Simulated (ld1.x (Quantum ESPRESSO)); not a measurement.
## Es: TM semilocal pseudisation with LDA (PZ), scalar-relativistic reference atom.

- Element: Es (Z = 99)
- Generator: ld1.x (Quantum ESPRESSO) 7.5
- Type: norm-conserving Troullier–Martins (semilocal form)
- Functional: LDA (PZ)
- Relativity: scalar-relativistic
- Frozen core: [Xe] 4f14 5d10 5f10
- Valence charge: 11
- Reference configuration: 6s2 6p6 6d1 7s1 7p0 (charge +1)
- Partial waves: 6p (bound): rc 0.60 bohr; 6d (bound): rc 3.05 bohr; 6s (bound): rc 1.15 bohr
- Local potential: the s channel
- Core correction: a·sin(br)/r model core inside 0.30 bohr

Occupied shells without a wave of their own: 7s. They enter only through the test configuration that unscreens the potential, and ld1.x also counts them in the model core charge.

All-electron outer shells of the reference configuration (LDA (PZ), scalar-relativistic, ld1.x):

```
shell  level (eV)  outermost node (bohr)  outermost maximum (bohr)
   6s      -69.18                   0.67                      1.15
   6p      -34.54                   0.77                      1.41
   5f      -15.86                   0.38                      0.84
   7s      -10.64                   1.50                      2.94
   6d       -7.95                   0.92                      2.13
   7p       -5.72                   1.94                      4.08
```

Does this generation succeed?

No. ld1.x (Quantum ESPRESSO) 7.5 stopped with "run_pseudo: Errors in PS-KS equation": the pseudo-atom solver did not find the valence states with the expected number of nodes, which is the usual sign of a ghost state. The 6p radius of 0.60 bohr lies inside the outermost node of the all-electron wave at 0.77 bohr. Before that it printed "Warning: n=2, l=1 expected 0 nodes, found 1".

Timing: the calculation behind this lasted 0.74 s of wall time on one thread (processor not recorded).
